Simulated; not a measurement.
Spin polarisation of the 6d2 shell in the dubnium ion Db2+. Start: [Rn] 5f14 6d(up 1, down 1) 7s(up 0.5, down 0.5); electrons of 6d are moved from spin down to spin up, other shells keep equal spins. All-electron calculation, non-relativistic Kohn-Sham, PBE, spin-polarised, spherical densities, point nucleus. Program: a radial shooting solver on a logarithmic mesh with Libxc functionals.

| moment (Bohr magnetons) | E - E(0) (eV) | e(6d up) (eV) | e(6d down) (eV) | 7s down minus up (eV) | 6p down minus up (eV) |
|---|---|---|---|---|---|
| 0 | 0.000 | -20.861 | -20.861 | 0.000 | 0.000 |
| 0.5 | -0.041 | -21.020 | -20.693 | 0.189 | 0.277 |
| 1 | -0.163 | -21.170 | -20.516 | 0.378 | 0.555 |
| 1.5 | -0.368 | -21.310 | -20.331 | 0.567 | 0.834 |
| 2 | -0.653 | -21.442 | -20.138 | 0.755 | 1.113 |

At moment 2 the spin-polarisation energy is -0.653 eV and the 6d exchange splitting 1.304 eV, that is 0.652 eV per Bohr magneton; E = -I m^2/4 would give I = 0.653 eV.

Timing: 5 timed runs behind this needed 0.36 to 0.39 s of wall time each (median 0.38 s), on one thread (processor not recorded).
